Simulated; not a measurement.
Gas-phase electronic energies from the program, PBE0-D4/def2-TZVP geometries. CCSD(T)/CBS is the MP2 limit (def2-TZVPP, def2-QZVPP) plus CCSD(T) − MP2 in def2-TZVPP, frozen cores. DFT in def2-TZVPP. B3LYP here is the variant with VWN-RPA as its local correlation; programs differ in this. For Ge outer-core shells are correlated without core-valence functions, which leaves a few kJ/mol of doubt a bond. Scalar relativity is left out up to krypton. Each species was taken in one conformer, which may not be the lowest.

Consider the formal exchange of groups at a C–C bond: `C[C]1=[CH][GeH2]1` + `CCCF` → `CCCCF` + `[CH]1=[CH][GeH2]1`.

`C[C]1=[CH][GeH2]1`:

Z-matrix (Å, degrees):
```
C
C 1 1.477
H 1 1.093 2 110.5
H 1 1.093 2 110.5 3 -118.0
H 1 1.094 2 111.5 3 121.0
C 2 1.322 1 139.4 3 -121.3
Ge 2 1.919 1 151.3 3 58.8
H 6 1.085 2 136.9 1 0.0
H 7 1.532 2 120.6 1 -78.0
H 7 1.532 2 120.7 1 78.0
```

`CCCF`:

Z-matrix (Å, degrees):
```
C
C 1 1.519
H 1 1.091 2 110.8
H 1 1.092 2 111.2 3 -120.1
H 1 1.094 2 111.1 3 119.8
C 2 1.507 1 113.2 3 -59.2
H 2 1.095 1 110.4 3 62.7
H 2 1.096 1 110.4 3 -179.7
F 6 1.387 2 110.4 1 62.4
H 6 1.096 2 111.3 1 -56.6
H 6 1.094 2 111.5 1 -178.4
```

`CCCCF`:

Z-matrix (Å, degrees):
```
C
C 1 1.518
H 1 1.092 2 111.5
H 1 1.094 2 111.3 3 120.2
H 1 1.094 2 111.1 3 -120.0
C 2 1.520 1 112.7 3 -179.9
H 2 1.094 1 109.9 3 58.3
H 2 1.096 1 109.8 3 -58.2
C 6 1.506 2 113.6 1 -179.1
H 6 1.097 2 110.0 1 60.1
H 6 1.096 2 110.1 1 -56.9
F 9 1.387 6 110.4 2 63.3
H 9 1.095 6 111.3 2 -55.7
H 9 1.094 6 111.5 2 -177.5
```

`[CH]1=[CH][GeH2]1`:

Cartesian coordinates in Å:
```
C 0.163 0.985 0.261
C -0.972 0.337 0.073
Ge 0.511 -0.834 -0.210
H 0.475 1.987 0.528
H -2.032 0.557 0.113
H 0.949 -1.189 -1.632
H 0.908 -1.844 0.868
```

| level | ΔE (kJ/mol) |
| --- | --- |
| B3LYP-D4 | 25.1 |
| B2PLYP | 23.6 |
| MP2/def2-TZVPP | 23.4 |
| CCSD/def2-TZVPP | 19.0 |

(1) What does CCSD(T)/CBS give? (Estimate.)

Largest T1 diagnostic among the species: 0.013.

Answers

(1) Computed: +19.8 kJ/mol. The listed levels differ from it by 5.3, 3.8, 3.6, -0.8 kJ/mol.

CCSD(T)/CBS has its own doubt, a few kJ/mol and more with outer-core shells, so smaller differences from it don't rank the levels.

Wall-clock times of runs on species here (7 to 14 atoms): PBE0-D4/def2-TZVPP single point (4 runs), 1.7 to 3.3 s each; B3LYP-D4/def2-TZVPP single point (4 runs), 2.3 to 6 s each; PBE0-D4/def2-TZVP relaxation (4 runs), 10 to 24 s each; MP2/def2-QZVPP single point (4 runs), 13 to 45 s each; CCSD(T)/def2-TZVPP single point (4 runs), 19 s to 5.5 min each; PBE0-D4/def2-TZVP vibrational analysis (3 runs), 71 s to 3.5 min each. They ran on 2 to 4 threads of various AMD EPYC, Arm Neoverse and Intel Xeon processors. The hosts were shared, so the times are rough. The program was a development build.
